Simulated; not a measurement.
Removal energies from the actinium ion Ac4+, [Hg] 6p5, by Delta-SCF beside the eigenvalue of the level emptied. Calculated with a radial shooting solver on a logarithmic mesh with Libxc functionals: scalar-relativistic Kohn-Sham, PBEsol, spin-polarised, spherical densities, finite nucleus; Fermi nuclear charge, rms radius of each element as measured or else 0.836 A^(1/3) + 0.57 fm. Open shells are filled with parallel spins first.

[
 {"removed from": "6p", "final configuration": "[Hg] 6p4", "Delta-SCF (eV)": "57.644", "-eigenvalue (eV)": "52.139"},
 {"removed from": "6s", "final configuration": "[Xe] 4f14 5d10 6s1 6p5", "Delta-SCF (eV)": "80.311", "-eigenvalue (eV)": "73.881"},
 {"removed from": "5d", "final configuration": "[Xe] 4f14 5d9 6s2 6p5", "Delta-SCF (eV)": "124.36", "-eigenvalue (eV)": "114.98"},
 {"removed from": "5p", "final configuration": "[Kr] 4d10 4f14 5s2 5p5 5d10 6s2 6p5", "Delta-SCF (eV)": "220.60", "-eigenvalue (eV)": "210.17"}
]

Timing: 5 timed runs behind this needed 0.22 to 0.25 s of wall time each (median 0.24 s), on one thread (processor not recorded).
